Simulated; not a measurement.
Reactions of `OC1(F)BC1`.

Isolated molecules relaxed with PBE0-D4/def2-TZVP; ΔE leaves out vibrations. CCSD(T)/CBS adds triple-zeta CCSD(T) − MP2 to the extrapolated MP2 energy (def2 sets, frozen cores). This one scheme is used for every species, atoms too. Double bonds are as drawn, so ΔE can hold a change between cis and trans. Open shells (•) are unrestricted, without spin–orbit coupling. Spin–orbit coupling would lower the free atoms: a little for B, C, F, O. One conformer a species, not always the lowest.

Question: Order these by ΔE at CCSD(T)/CBS, lowest first. (Estimate.)
A. `OC1(F)BC1` → B• + 2 C• + F• + 4 H• + O•
B. `OC1(F)BC1` + H₂ → `OC1BC1` + H–F
C. `OC1(F)BC1` → `B/C=C(/O)F`
D. `OC1(F)BC1` + H₂O → `OC1(O)BC1` + H–F
E. `OC1(F)BC1` + `[SiH3]S` → `FC1([SiH2]S)BC1` + H₂O
F. `OC1(F)BC1` → `O/C=C/BF`
G. `OC1(F)BC1` → `C=C(F)BO`
H. `OC1(F)BC1` → `CC1(F)BO1`

Answer: F (-3.38 eV), G (-3.02 eV), H (-1.97 eV), C (-1.29 eV), B (-0.87 eV), E (-0.69 eV), D (-0.12 eV), A (+36.03 eV).

Largest T1 diagnostic: 0.015, for `CC1(F)BO1`.

Wall times of runs on species here: PBE0-D4/def2-TZVP vibrational analysis (11 runs), 0.15 s to 5.3 min each. They ran on 2 threads of various AMD EPYC, Arm Neoverse and Intel Xeon processors (where recorded). Some shared hosts; development build.
